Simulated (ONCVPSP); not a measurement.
## Cutoff test, chromium, ONCV

```json
{
 "Element": "chromium",
 "Generator": "ONCVPSP 4.0.1",
 "Type": "optimised norm-conserving Vanderbilt (ONCV)",
 "Functional": "PBE",
 "Relativity": "scalar-relativistic",
 "Frozen core": "[Ne]",
 "Valence charge": "14",
 "Reference configuration": "3s2 3p6 3d5 4s0.5 4p0.5",
 "Partial waves": "3s+4s: rc 1.35 bohr, ncon 5, nbas 9, qcut 11.5 1/bohr, 2 projectors; 3p+4p: rc 1.65 bohr, ncon 4, nbas 7, qcut 8.1 1/bohr, 2 projectors; 3d: rc 1.35 bohr, ncon 4, nbas 9, qcut 9.2 1/bohr, local",
 "Local potential": "the d channel",
 "Core correction": "none"
}
```

Question: For each optimised wave give the share of its norm inside rc, the residual kinetic energy above qcut (Ha) and the cutoffs (Ha) for errors of 10, 1, 0.1 and 0.01 mHa per electron.

Answer:

```json
{"wave": "3s", "norm inside rc": "0.902", "residual KE": "1.7e-07", "10 mHa": "33.2", "1 mHa": "42.7", "0.1 mHa": "50.5", "0.01 mHa": "56.9"}
{"wave": "4s", "norm inside rc": "0.030", "residual KE": "2.7e-08", "10 mHa": "20.7", "1 mHa": "33.8", "0.1 mHa": "43.7", "0.01 mHa": "51.8"}
{"wave": "3p", "norm inside rc": "0.940", "residual KE": "2.6e-06", "10 mHa": "18.8", "1 mHa": "23.7", "0.1 mHa": "27.7", "0.01 mHa": "30.8"}
{"wave": "4p", "norm inside rc": "0.016", "residual KE": "2.2e-07", "10 mHa": "10.3", "1 mHa": "16.9", "0.1 mHa": "22.4", "0.01 mHa": "27.0"}
{"wave": "3d", "norm inside rc": "0.562", "residual KE": "3.7e-04", "10 mHa": "32.9", "1 mHa": "39.2", "0.1 mHa": "103.2", "0.01 mHa": "174.7"}
```

The occupied waves need 43 Ha and 103 Ha for 1 and 0.1 mHa. Note: no bound ghost flagged; GHOST(+) flagged for s at 21.7 eV. 1 of 4 tests not solved or not reliable.

Timing: the ONCVPSP run behind this took 4.4 s on one thread (processor not recorded).
